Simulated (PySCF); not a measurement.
Isomers of C5H12OSi3, one GFN2-xTB conformer each. Single-point energies are computed at PBE0/pcSseg-1 (PySCF, gas phase, no added dispersion term), electronic only.

```csv
SMILES,GFN2-xTB relative energy (kcal/mol)
O=C1[SiH2][SiH2][SiH2][C@@H]1C1CC1,37.0
[SiH3]C([SiH3])([SiH3])c1ccco1,0.0
C#C[SiH2][Si@H]1C[C@H](O[SiH3])C1,25.2
```

Conformers: `[O:1]=[C:2]1[SiH2:3][SiH2:4][SiH2:5][C@@H:6]1[CH:7]1[CH2:8][CH2:9]1` with Si5–C6–C7–C8 161°, O1–C2–Si3–Si4 126°, C2–Si3–Si4–Si5 8°, Si3–Si4–Si5–C6 16°, Si4–Si5–C6–C7 77°; `[CH:1]#[C:2][SiH2:3][Si@H:4]1[CH2:5][C@H:6]([O:7][SiH3:8])[CH2:9]1` with C2–Si3–Si4–C5 -50°, C5–C6–O7–Si8 -179°, Si3–Si4–C5–C6 98°, Si4–C5–C6–O7 139°, C5–C6–C9–Si4 -17°, Si3–Si4–C9–C6 -98°.

Q: What does PBE0/pcSseg-1 give for the same structures?

A: 
```csv
SMILES,PBE0/pcSseg-1 E (Eh),PBE0/pcSseg-1 (kcal/mol),GFN2-xTB (kcal/mol),point group
[SiH3]C([SiH3])([SiH3])c1ccco1,-1140.66824,0.0,0.0,C1
O=C1[SiH2][SiH2][SiH2][C@@H]1C1CC1,-1140.66256,3.6,37.0,C1
C#C[SiH2][Si@H]1C[C@H](O[SiH3])C1,-1140.64012,17.6,25.2,C1
```

Both levels put the same isomer lowest; measured from each level's own lowest isomer, the values differ by up to 33.4 kcal/mol (O=C1[SiH2][SiH2][SiH2][C@@H]1C1CC1: 37.0 against 3.6). As drawn, the lowest has an aromatic ring, which the highest lacks; the highest has a four-membered ring, a C≡C bond and an Si–O bond, which the lowest lacks.

Q: Which frontier levels, dipoles and rotational constants go with these structures?

A: 
```
                            SMILES  HOMO (eV, PBE0/pcSseg-1)  LUMO (eV)  dipole (D)       A, B, C (MHz)
    [SiH3]C([SiH3])([SiH3])c1ccco1                     -6.36      -0.03        0.93  1306, 791.2, 731.6
O=C1[SiH2][SiH2][SiH2][C@@H]1C1CC1                     -6.52      -1.40        2.84  1250, 823.9, 691.2
 C#C[SiH2][Si@H]1C[C@H](O[SiH3])C1                     -7.69      -0.44        0.75  1707, 489.4, 417.8
```

Q: As an exercise, what shares would exp(−E/RT) give at 2000 K from these electronic energies alone (no entropy, no degeneracies)?

A: RT = 3.974 kcal/mol: [SiH3]C([SiH3])([SiH3])c1ccco1 70.5 %, O=C1[SiH2][SiH2][SiH2][C@@H]1C1CC1 28.7 %, C#C[SiH2][Si@H]1C[C@H](O[SiH3])C1 0.8 %.

Run times: 3 timed runs behind this (PBE0/pcSseg-1 NMR shielding; inputs of 21 atoms) needed 57 s to 2.7 min of wall time each, on one thread of various Arm Neoverse and Intel Xeon processors. The hosts were shared with other jobs, which can slow a run.
